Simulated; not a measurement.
Values are calculated unless marked as measured or tabulated.
Species: Lv10+. Configuration: [Hg] 5f14 6p(1/2: 2, 3/2: 3) 6d(3/2: 4, 5/2: 3) (not the ground configuration). Level of theory: Dirac Kohn-Sham, relativistic LDA (MacDonald-Vosko exchange, VWN5 correlation), spin-unpolarised, spherical densities, finite nucleus; Fermi nuclear charge, rms radius 6.12 fm (estimated from 0.836 A^(1/3) + 0.57 fm) (a radial shooting solver on a logarithmic mesh with Libxc functionals).

Normalised radial functions P(r) = r R(r) (large component), r in bohr:

```
   r/bohr * 5f7/2, o 6p3/2, + 6d5/2 (the largest magnitude, 1.4, reaches the edge; | marks zero, & curves that meet)
0.0007715                             &
 0.001037                             &
 0.001384                             &
 0.001845                             &
 0.002461                             &
 0.003283                             &o
 0.004413                             &o
 0.005886                             &o
 0.007851                             & o
  0.01047                             &  o
  0.01397                             *+  o
  0.01863                             *+   o
  0.02504                             * +  o
   0.0334                             |* +o
  0.04455                             |o*  +
  0.05942                         o   |   * +
  0.07925                      o      |    + *
   0.1066                        o    | +         *
   0.1421                         +   |  o           *
   0.1895                     +       |        o     *
   0.2528                         +   |    o*
   0.3372                    *o       |    +
   0.4533      *         o            |          +
   0.6046  *                          o    +
   0.8064         *         +         |                 o
    1.076         +        *          |                      o
    1.435           +             *   |             o
    1.929                    +       *|    o
    2.572                          +  *o
    3.431                             &
```

5f7/2: eigenvalue -264.21 eV, 1 radial node at r = 0.287 bohr, <r> = 0.643 bohr, 90 % of the charge inside 0.957 bohr. 6p3/2: eigenvalue -218.82 eV, 4 radial nodes at r = 0.0466, 0.129, 0.285, 0.602 bohr, <r> = 1.07 bohr, 90 % of the charge inside 1.49 bohr. 6d5/2: eigenvalue -154.47 eV, 3 radial nodes at r = 0.116, 0.291, 0.667 bohr, <r> = 1.27 bohr, 90 % of the charge inside 1.80 bohr.

The run behind this took 0.26 s of wall time on one thread (processor not recorded).
